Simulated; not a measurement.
Reactions of H₇NOSSi₂, SMILES `N[SiH](O)S[SiH3]`.

Calculated with an electronic-structure code (gas phase, PBE0-D4/def2-TZVP geometries, no zero-point term in ΔE). CCSD(T)/CBS adds triple-zeta CCSD(T) − MP2 to the extrapolated MP2 energy (def2 sets, frozen cores). This one scheme is used for every species, atoms too. Functionals use def2-TZVPP. Open shells (•) are unrestricted, without spin–orbit coupling. Spin–orbit coupling would lower the free atoms: a little for O, S, Si. Bonds to Br, Mg are less sure, by a few kJ/mol each and by 10 to 20 or more in all where they break to atoms, as the def2 sets lack core-valence functions. Scalar relativity is left out up to krypton. One conformer a species, not always the lowest.

```csv
reaction,CCSD(T)/CBS(def2) (kcal/mol)
`N[SiH](O)S[SiH3]` → `N[Si]O` + `[SiH3]S`,50.3
`N[SiH](O)S[SiH3]` → `[SiH3][S]`• + `N[SiH]O`•,?
`N[SiH](O)S[SiH3]` + HBr → `N[SiH](O)Br` + `[SiH3]S`,-7.8
`N[SiH](O)S[SiH3]` + H₂ → `N[SiH2]S[SiH3]` + H₂O,21.7
`N[SiH](O)S[SiH3]` + H₂ → `O[SiH2]S[SiH3]` + NH₃,11.4
`N[SiH](O)S[SiH3]` + `O[SiH2][AlH][Cl]` → `O[SiH]([SiH3])[AlH][Cl]` + `N[SiH](O)S`,?
`N[SiH](O)S[SiH3]` + H₂O → `O[SiH](O)S[SiH3]` + NH₃,-10.1
`N[SiH](O)S[SiH3]` + `C#CS` → `C#CS[SiH3]` + `N[SiH](O)S`,1.0
`N[SiH](O)S[SiH3]` + `C[S][Mg][OH]` → `C[S][Mg][O][SiH3]` + `N[SiH](O)S`,?
`N[SiH](O)S[SiH3]` → 7 H• + N• + O• + S• + 2 Si•,976.5
```

Task: Fill in the missing values. (An estimate is asked.)

Result: The calculation gave: `N[SiH](O)S[SiH3]` → `[SiH3][S]`• + `N[SiH]O`•: +99.8 kcal/mol; `N[SiH](O)S[SiH3]` + `O[SiH2][AlH][Cl]` → `O[SiH]([SiH3])[AlH][Cl]` + `N[SiH](O)S`: +14.5 kcal/mol; `N[SiH](O)S[SiH3]` + `C[S][Mg][OH]` → `C[S][Mg][O][SiH3]` + `N[SiH](O)S`: -14.2 kcal/mol.

Largest T1 diagnostic: 0.014, for `N[SiH]O`•.

Wall-clock times of runs on species here (2 to 12 atoms): PBE0-D4/def2-TZVPP single point (20 runs), 0.05 to 9 s each on 2 to 4 threads; PBE0-D4/def2-TZVP vibrational analysis (18 runs), 0.15 s to 5.3 min each on 2 to 4 threads, plus one NVIDIA H100 GPU for one of the runs. They ran on various AMD EPYC, Arm Neoverse and Intel Xeon processors (where recorded). Some hosts and some GPUs were shared with other jobs. The program was a development build.
